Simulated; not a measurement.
Valence configurations of Pa+ (all share [Rn]). All-electron calculation, Dirac Kohn-Sham, BLYP, spin-unpolarised, spherical densities, finite nucleus; open shells are shared between the two j in proportion to 2j + 1; Fermi nuclear charge, rms radius 5.6995 fm. Program: a radial shooting solver on a logarithmic mesh with Libxc functionals. Energies are relative to 5f2 7s2; eigenvalues in eV.

[
 {"valence": "5f2 7s2", "E (eV)": "0.000", "e(5f5/2)": "-9.550", "e(5f7/2)": "-8.832", "e(6d3/2)": "-", "e(6d5/2)": "-", "e(7p1/2)": "-"},
 {"valence": "5f2 7p2", "E (eV)": "8.179", "e(5f5/2)": "-11.931", "e(5f7/2)": "-11.200", "e(6d3/2)": "-", "e(6d5/2)": "-", "e(7p1/2)": "-7.523"},
 {"valence": "5f2 6d1 7s1", "E (eV)": "1.267", "e(5f5/2)": "-8.346", "e(5f7/2)": "-7.640", "e(6d3/2)": "-8.025", "e(6d5/2)": "-7.484", "e(7p1/2)": "-"},
 {"valence": "5f2 6d1 7p1", "E (eV)": "5.072", "e(5f5/2)": "-9.540", "e(5f7/2)": "-8.828", "e(6d3/2)": "-8.991", "e(6d5/2)": "-8.420", "e(7p1/2)": "-6.584"},
 {"valence": "5f2 6d2", "E (eV)": "2.756", "e(5f5/2)": "-7.268", "e(5f7/2)": "-6.573", "e(6d3/2)": "-7.304", "e(6d5/2)": "-6.801", "e(7p1/2)": "-"},
 {"valence": "5f1.5 7s0.5 7p2", "E (eV)": "8.821", "e(5f5/2)": "-14.147", "e(5f7/2)": "-13.372", "e(6d3/2)": "-", "e(6d5/2)": "-", "e(7p1/2)": "-7.878"},
 {"valence": "5f1 6d1 7s2", "E (eV)": "1.671", "e(5f5/2)": "-12.676", "e(5f7/2)": "-11.878", "e(6d3/2)": "-9.897", "e(6d5/2)": "-9.220", "e(7p1/2)": "-"},
 {"valence": "5f1 6d2 7s1", "E (eV)": "2.475", "e(5f5/2)": "-11.321", "e(5f7/2)": "-10.533", "e(6d3/2)": "-9.018", "e(6d5/2)": "-8.386", "e(7p1/2)": "-"},
 {"valence": "5f2 7s1 7p1", "E (eV)": "4.008", "e(5f5/2)": "-10.768", "e(5f7/2)": "-10.044", "e(6d3/2)": "-", "e(6d5/2)": "-", "e(7p1/2)": "-6.957"},
 {"valence": "6d2 7s2", "E (eV)": "5.548", "e(5f5/2)": "-", "e(5f7/2)": "-", "e(6d3/2)": "-10.985", "e(6d5/2)": "-10.209", "e(7p1/2)": "-"}
]

NIST lists [Rn] 5f2 7s2 as the ground configuration; this level of theory agrees among the configurations tried. The energies are those of spherical spin-averaged densities, not of single terms.

Cost: 10 timed runs behind this took 0.2 to 0.25 s of wall time each (median 0.21 s), on one thread (processor not recorded).
